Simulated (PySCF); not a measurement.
Predicted microwave data (PBE0/pcSseg-1 in PySCF (dipole) on a GFN2-xTB geometry, gas phase) for one isomer of C2H11FSSi4:

| Quantity | Value |
| --- | --- |
| Rotational constants | A = 1871, B = 389.0, C = 345.7 MHz |
| Dipole components | \|μa\| = 3.60 D, \|μb\| = 2.22 D, \|μc\| = 0.86 D |
| Inertial defect | -107.32 u·Å² |
| κ | -0.94 |

**Question.** Which structure is it? (One computed conformer of each.)
A. `[F:1][C@@H:2]([SiH3:3])[CH2:4][SiH:5]1[SiH2:6][S:7][SiH2:8]1` with F1–C2–C4–Si5 50°, C2–C4–Si5–Si6 -72°
B. `[F:1][C@@H:2]([SiH3:3])[C@H:4]1[SiH2:5][SiH2:6][S:7][SiH2:8]1` with F1–C2–C4–Si5 -57°, C2–C4–Si5–Si6 158°, C4–Si5–Si6–S7 -11°, Si5–Si6–S7–Si8 -11°, Si6–S7–Si8–C4 31°
C. `[F:1][CH2:2][SiH2:3][Si@@:4]1([SiH3:5])[SiH2:6][CH2:7][S:8]1` with F1–C2–Si3–Si4 -33°, C2–Si3–Si4–Si5 -55°
D. `[F:1][C@@:2]1([SiH3:3])[CH2:4][SiH2:5][Si@@H:6]1[S:7][SiH3:8]` with Si5–Si6–S7–Si8 -160°, F1–C2–C4–Si5 98°, C2–C4–Si5–Si6 9°, C4–Si5–Si6–S7 106°, F1–C2–Si6–Si5 -102°
E. `[F:1][C@@H:2]1[CH2:3][Si@@H:4]([SiH2:5][S:6][SiH3:7])[SiH2:8]1` with C3–Si4–Si5–S6 153°, Si4–Si5–S6–Si7 -174°, F1–C2–C3–Si4 -129°, C2–C3–Si4–Si5 -116°, C3–Si4–Si8–C2 -5°, F1–C2–Si8–Si4 126°

**Answer.** A. It is F[C@@H]([SiH3])C[SiH]1[SiH2]S[SiH2]1, a near-prolate asymmetric top, point group C1. The candidates at the same level (rigid rotor, commonest isotopes):

| SMILES | A (MHz) | B (MHz) | C (MHz) | μa (D) | μb (D) | μc (D) | Δ (u·Å²) | point group | rotor |
| --- | --- | --- | --- | --- | --- | --- | --- | --- | --- |
| FC[SiH2][Si@@]1([SiH3])[SiH2]CS1 | 1015 | 587.3 | 534.3 | 0.91 | 0.76 | 0.40 | -412.77 | C1 | asymmetric top |
| F[C@@H]1C[Si@@H]([SiH2]S[SiH3])[SiH2]1 | 2334 | 314.2 | 296.7 | 1.58 | 1.14 | 0.87 | -121.40 | C1 | near-prolate asymmetric top |
| F[C@@]1([SiH3])C[SiH2][Si@@H]1S[SiH3] | 1071 | 652.4 | 477.4 | 0.11 | 0.23 | 0.53 | -187.93 | C1 | asymmetric top |
| F[C@@H]([SiH3])[C@H]1[SiH2][SiH2]S[SiH2]1 | 1560 | 512.8 | 432.9 | 2.04 | 1.09 | 1.22 | -141.89 | C1 | asymmetric top |
| F[C@@H]([SiH3])C[SiH]1[SiH2]S[SiH2]1 | 1871 | 389.0 | 345.7 | 3.60 | 2.22 | 0.86 | -107.32 | C1 | near-prolate asymmetric top |

`F[C@@H]1C[Si@@H]([SiH2]S[SiH3])[SiH2]1` has A 25 % too high; `F[C@@H]([SiH3])[C@H]1[SiH2][SiH2]S[SiH2]1` has B 32 % too high; `F[C@@]1([SiH3])C[SiH2][Si@@H]1S[SiH3]` has B 68 % too high; `FC[SiH2][Si@@]1([SiH3])[SiH2]CS1` has C 55 % too high. No structure here is proved a minimum.

Time and hardware: 5 timed runs behind this (PBE0/pcSseg-1 NMR shielding; inputs of 19 atoms) took 58 s to 2.4 min of wall time each (median 62 s), on one thread of various Arm Neoverse and Intel Xeon processors. The hosts were shared with other jobs.
